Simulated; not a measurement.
Ge(tBu)Cl3 (C₄H₉Cl₃Ge), relaxed as a singlet with RKS PBE0-D4/def2-SVP, starting from the GFN2-xTB geometry. Force threshold 0.02 eV/Å.

Start:

```xyz
17

C     0.031    0.218   -0.135
C    -0.646    1.336    0.636
C    -0.617    0.007   -1.491
C     1.524    0.461   -0.267
Cl    0.500   -3.300   -0.073
Cl   -2.292   -1.958    1.433
Cl    0.811   -1.521    2.859
Ge   -0.226   -1.560    0.970
H    -0.532    2.277    0.098
H    -1.709    1.135    0.755
H    -0.202    1.449    1.624
H    -1.679   -0.209   -1.383
H    -0.147   -0.820   -2.021
H    -0.510    0.908   -2.096
H     2.007   -0.369   -0.781
H     1.984    0.577    0.713
H     1.702    1.370   -0.840
```

```csv
step,energy (eV),largest force component (eV/Å),SCF passes
1,-98339.3320,1.244,15
2,-98339.4802,1.076,18
3,-98339.5054,0.118,19
4,-98339.5066,0.027,14
5,-98339.5091,0.025,19
6,-98339.5097,0.077,18
7,-98339.5098,0.040,14
8,-98339.5099,0.002,13
```

Force components are those of the run's own axes.

End:

| atom | x (Å) | y (Å) | z (Å) |
| --- | --- | --- | --- |
| C1 | 0.026 | 0.177 | -0.110 |
| C2 | -0.627 | 1.307 | 0.683 |
| C3 | -0.657 | -0.024 | -1.461 |
| C4 | 1.528 | 0.401 | -0.270 |
| Cl5 | 0.667 | -3.164 | -0.085 |
| Cl6 | -2.298 | -1.923 | 1.221 |
| Cl7 | 0.702 | -1.335 | 2.862 |
| Ge8 | -0.214 | -1.478 | 0.921 |
| H9 | -0.512 | 2.256 | 0.134 |
| H10 | -1.704 | 1.132 | 0.831 |
| H11 | -0.161 | 1.433 | 1.673 |
| H12 | -1.734 | -0.222 | -1.349 |
| H13 | -0.212 | -0.860 | -2.023 |
| H14 | -0.544 | 0.889 | -2.070 |
| H15 | 2.009 | -0.428 | -0.811 |
| H16 | 2.030 | 0.513 | 0.703 |
| H17 | 1.702 | 1.326 | -0.847 |

By distances, no bond broke or formed. The bond that changes most is C1–Ge8, from 2.11 to 1.96 Å (atoms count from 1).

No frequencies were taken in this run, so the end may be a saddle point.

It took 44 s on 4 threads of Arm Neoverse V1 on a shared host, peak host memory 0.68 GiB.
